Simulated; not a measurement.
Results of a calculation; reference values are marked as such.
Am III, 93 electrons, occupied as [Rn] 5f7. Level of theory: Dirac Kohn-Sham, PBE, spin-unpolarised, spherical densities, point nucleus; open shells are shared between the two j in proportion to 2j + 1 (a radial shooting solver on a logarithmic mesh with Libxc functionals).

Unscreened Slater integrals over Kohn-Sham orbitals (cm^-1). Large and small components are both included.

F0(5f7/2,5f7/2): 149430
F2(5f7/2,5f7/2): 72319
F4(5f7/2,5f7/2): 46571
F6(5f7/2,5f7/2): 33960
F0(5f7/2,5f5/2): 151890
F2(5f7/2,5f5/2): 73639
F4(5f7/2,5f5/2): 47469
G2(5f7/2,5f5/2): 73545
G4(5f7/2,5f5/2): 47421
G6(5f7/2,5f5/2): 34600
F0(5f7/2,6p3/2): 121940
F2(5f7/2,6p3/2): 54216
G2(5f7/2,6p3/2): 37556
G4(5f7/2,6p3/2): 27240
F0(5f7/2,6p1/2): 134870
G4(5f7/2,6p1/2): 35301
F0(5f5/2,5f5/2): 154460
F2(5f5/2,5f5/2): 75082
F4(5f5/2,5f5/2): 48464
F0(5f5/2,6p3/2): 123170
F2(5f5/2,6p3/2): 53941
G2(5f5/2,6p3/2): 36256
G4(5f5/2,6p3/2): 26470
F0(5f5/2,6p1/2): 136530
G2(5f5/2,6p1/2): 48672
F0(6p3/2,6p3/2): 109560
F2(6p3/2,6p3/2): 59833
F0(6p3/2,6p1/2): 117070
G2(6p3/2,6p1/2): 59665
F0(6p1/2,6p1/2): 127150

Time and hardware: the calculation behind this took 0.29 s of wall time on one thread (processor not recorded).
